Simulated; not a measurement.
Reactions of C3H9As (`CC[AsH]C`).

Calculated with an electronic-structure code (gas phase, PBE0-D4/def2-TZVP geometries, no zero-point term in ΔE). CBS: MP2 limit from def2 TZ/QZ plus the TZ coupled-cluster correction, frozen cores. This one scheme is used for every species, atoms too. DFT in def2-TZVPP. No spin–orbit coupling; open shells (•) take unrestricted orbitals. Spin–orbit coupling would lower the free atoms: a little for C. def2 core potentials past Kr. Bonds to As, Sn are less sure, by a few kJ/mol each and by 10 to 20 or more in all where they break to atoms, as the def2 sets lack core-valence functions. Scalar relativity is left out up to krypton. Each species was taken in one conformer, which may not be the lowest.

```csv
reaction,PBE0-D4 (eV),r2SCAN-D4 (eV),CCSD(T)/CBS(def2) (eV)
`CC[AsH]C` + SiH₄ → `C[AsH][SiH3]` + ethane,-0.65,-0.63,-0.56
`CC[AsH]C` + `N[SiH3]` → `C[AsH]N[SiH3]` + ethane,-0.12,-0.13,-0.11
`CC[AsH]C` + SiH₄ → `C[AsH]C[SiH3]` + CH₄,-0.54,-0.57,-0.54
`CC[AsH]C` → As• + 3 C• + 9 H•,48.24,48.17,48.11
`CC[AsH]C` + NH₃ → `CC[AsH]N` + CH₄,-0.02,-0.05,-0.01
`CC[AsH]C` + CH₃NH₂ → `CN[AsH]C` + ethane,-0.03,-0.05,-0.02
`CC[AsH]C` → `C[AsH]C` + `[CH2]` (triplet),4.44,4.22,4.48
`CC[AsH]C` + `[F][SnH]([SH])[Cl]` → `C[S][SnH]([F])[Cl]` + `C[AsH]C`,0.04,0.03,0.05
`CC[AsH]C` + SiH₄ → `CC[AsH][SiH3]` + CH₄,-0.70,-0.69,-0.64
`CC[AsH]C` + H₂ → `C[AsH]C` + CH₄,-0.77,-0.78,-0.74
```

Largest T1 diagnostic: 0.013, for `[F][SnH]([SH])[Cl]`.

Wall-clock times of runs on species here (2 to 13 atoms): PBE0-D4/def2-TZVPP single point (18 runs), 0.05 to 6 s each; PBE0-D4/def2-TZVP vibrational analysis (16 runs), 0.15 s to 3.7 min each. They ran on 2 to 4 threads of various AMD EPYC, Arm Neoverse and Intel Xeon processors (where recorded). Some hosts were shared, and the program was a development build.
